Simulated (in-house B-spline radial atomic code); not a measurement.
Results of a calculation; reference values are marked as such.
C6 from the polarisability at imaginary frequency: Cn

LC-wPBE linear response of the closed shell [Rn] 5f14 6d10 7s2, from an all-electron radial atomic-structure program (B-spline basis); scalar-relativistic (spin-free one-electron X2C), finite nucleus, no spin-orbit coupling; shells from n = 5 respond.

The dispersion coefficient of two like species is C6 = (3/π) ∫ α(iu)² du from 0 to ∞.

```
u (hartree)  α(iu) (bohr³)
          0          29.64
       0.03          29.49
       0.07          28.83
       0.12          27.42
        0.2          24.43
        0.3          20.59
       0.45          15.96
        0.7          11.08
          1          7.794
        1.5          4.927
        2.5           2.56
          5         0.9687
```

(1) Fit one oscillator, α(iu) = α(0)/(1 + u²/ω²), through u = 1 and estimate C6.

(2) How does that compare with the full integral?

## Answers

(1) From α(0)/α(iu) − 1 = 29.64/7.794 − 1 = 2.8029, ω = u/√2.8029 = 0.5973 hartree (16.3 eV). London's formula gives C6 = (3/4) α(0)² ω = 0.75 × 29.64² × 0.5973 = 393.6 hartree·bohr⁶, and the oscillator holds f = α(0) ω² = 10.57 electrons, of a sum of oscillator strengths of 57.5.

(2) The program's quadrature over all excitations gives C6 = 349.9, so the single oscillator is off by +12.5 %. At the last point the fit gives α = 0.417 against 0.969: higher excitations, and deeper shells where there are any, keep the true curve higher at large u.

The calculation behind this took 12 s (wall time) on one thread of Arm Neoverse N1. The host was shared, so the time is rough.
